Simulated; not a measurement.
Reactions of CH5Cl2NSi (`NC[SiH](Cl)Cl`).

Gas-phase electronic energies from the program, PBE0-D4/def2-TZVP geometries. CBS: MP2 limit from def2 TZ/QZ plus the TZ coupled-cluster correction, frozen cores. This one scheme is used for every species. Double bonds are as drawn, so ΔE can hold a change between cis and trans. Each species was taken in one conformer, which may not be the lowest.

```tsv
reaction	MP2/CBS(def2) (kJ/mol)
`NC[SiH](Cl)Cl` + `F/C=N/[SiH3]` → `NC/C(F)=N/[SiH3]` + `Cl[SiH2]Cl`	6
`NC[SiH](Cl)Cl` + `N[SiH3]` → `[SiH3]N[SiH](Cl)Cl` + CH₃NH₂	-80
`NC[SiH](Cl)Cl` + `O[SiH3]` → `NCO[SiH3]` + `Cl[SiH2]Cl`	62
`NC[SiH](Cl)Cl` + `C[SiH](O)O` → `O[SiH](O)C[SiH](Cl)Cl` + CH₃NH₂	-28
`NC[SiH](Cl)Cl` + SiH₄ → `[SiH3]C[SiH](Cl)Cl` + NH₃	-108
`NC[SiH](Cl)Cl` + CH₄ → `C[SiH](Cl)Cl` + CH₃NH₂	-6
```

Task: Give the CCSD(T)/CBS values in the same order. (An estimate is asked.)

Result: The calculation gave: 3, -79, 56, -27, -101, -6 kJ/mol.

Largest T1 diagnostic: 0.014, for `F/C=N/[SiH3]`.

Wall times of runs on species here: PBE0-D4/def2-TZVP vibrational analysis (13 runs), 1.7 s to 4 min each. They ran on 2 to 4 threads of various AMD EPYC and Arm Neoverse processors (where recorded). Some shared hosts; development build.
